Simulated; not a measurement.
Problem. Spin polarisation of the 6p3 shell in neutral bismuth. Start: [Hg] 6p(up 1.5, down 1.5); electrons of 6p are moved from spin down to spin up, other shells keep equal spins. Calculated with a radial shooting solver on a logarithmic mesh with Libxc functionals: non-relativistic Kohn-Sham, TPSS, spin-polarised, spherical densities, point nucleus; meta-GGA in the generalised Kohn-Sham scheme. Estimate the energy gained and the exchange splitting at a moment of 3 Bohr magnetons.

Solution. At moment 3 the spin-polarisation energy is -1.472 eV and the 6p exchange splitting 1.924 eV, that is 0.641 eV per Bohr magneton; E = -I m^2/4 would give I = 0.654 eV.

Two timed runs behind this needed 0.22 s of wall time each, on one thread (processor not recorded).
